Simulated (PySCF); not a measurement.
This PySCF input asks for the NMR shieldings of `C(C[C@@H](CC=C)Br)(F)(F)F`, C6H8BrF3; the geometry comes from GFN2-xTB.

```python
import basis_set_exchange as bse
import numpy as np
from pyscf import gto, dft
from pyscf.prop import nmr

atoms = """
C     2.155573    0.046536    0.963789
C     1.786824    0.115777   -0.300844
C     0.682703    0.994987   -0.806164
C    -0.460860    0.201161   -1.433097
Br    0.179878   -0.713299   -3.059188
C    -1.054118   -0.863373   -0.514957
C    -1.874784   -0.268264    0.615387
F    -1.133952    0.334060    1.555467
F    -2.752836    0.650332    0.182154
F    -2.587364   -1.212454    1.244772
H     1.672326    0.631302    1.729397
H     2.959071   -0.593355    1.285537
H     2.284087   -0.480106   -1.055583
H     1.083523    1.676726   -1.562740
H     0.282547    1.598397    0.011645
H    -1.244586    0.875088   -1.787761
H    -1.725932   -1.517859   -1.076599
H    -0.260861   -1.469339   -0.069519
"""
names = dict.fromkeys(["C", "Br", "F", "H"], "pcSseg-1")
basis = {el: gto.basis.parse(bse.get_basis(n, elements=[el], fmt="nwchem")) for el, n in names.items()}
mol = gto.M(atom=atoms, basis=basis, charge=0, verbose=0)
mf = dft.RKS(mol, xc="PBE0")
mf.grids.level = 2
mf.grids.alignment = dft.numint.BLKSIZE   # the property module wants whole blocks of grid points
mf.conv_tol = 1e-9
mf.kernel()

calc = nmr.RKS(mf)   # GIAO
C = mf.mo_coeff
Co = C[:, mf.mo_occ > 0]
resp = mf.gen_response(singlet=True, hermi=2)
def vind(x):   # induced exchange potential for any number of trial vectors
    d = np.einsum("pi,xij,qj->xpq", C, 2 * x.reshape(-1, C.shape[1], Co.shape[1]), Co, optimize=True)
    return np.einsum("xpq,pi,qj->xij", resp(d - d.transpose(0, 2, 1)), C, Co, optimize=True).ravel()
mo1, _ = nmr.rhf.solve_mo1(calc, with_cphf=vind)
sigma = calc.kernel(mo1)
for i, s in enumerate(sigma):   # ppm
    w = np.linalg.eigvalsh((s + s.T) / 2)
    print("%2d %-2s iso %8.1f  s11 %8.1f  s22 %8.1f  s33 %8.1f" % (i, mol.atom_pure_symbol(i), w.mean(), *w))
```

Question: What are the results?

Answer: 
```
 0 C  iso     57.7  s11    -59.4  s22     72.9  s33    159.5
 1 C  iso     45.9  s11    -75.8  s22     48.8  s33    164.7
 2 C  iso    142.3  s11    134.6  s22    142.0  s33    150.1
 3 C  iso    128.1  s11     93.5  s22    127.3  s33    163.5
 4 Br iso   2123.6  s11   1389.8  s22   1997.2  s33   2983.8
 5 C  iso    142.6  s11    114.3  s22    137.4  s33    176.0
 6 C  iso     53.4  s11     50.7  s22     51.4  s33     58.3
 7 F  iso    254.6  s11    169.2  s22    258.4  s33    336.3
 8 F  iso    257.7  s11    165.5  s22    266.6  s33    341.2
 9 F  iso    245.9  s11    158.7  s22    237.5  s33    341.5
10 H  iso     26.0  s11     21.7  s22     25.6  s33     30.7
11 H  iso     26.0  s11     22.6  s22     25.1  s33     30.3
12 H  iso     25.1  s11     20.8  s22     23.7  s33     30.9
13 H  iso     28.8  s11     24.5  s22     27.7  s33     34.3
14 H  iso     29.0  s11     25.5  s22     28.0  s33     33.4
15 H  iso     27.1  s11     21.4  s22     26.7  s33     33.2
16 H  iso     29.1  s11     22.5  s22     31.6  s33     33.2
17 H  iso     28.6  s11     26.4  s22     29.6  s33     29.9
```

These numbers come from an equivalent density-fitted implementation of the same equations, which agrees with the script to about 0.01 ppm for H and up to a few tenths of a ppm for heavy atoms, so last digits may differ.

Relativistic effects, spin–orbit coupling among them, are left out; they matter for Br and for the light atoms bonded to it.

Size and cost of the density-fitted run: 234 basis functions, 2.7 min wall time on 1 thread of an Intel Xeon, shared host; peak memory 1.1 GiB.
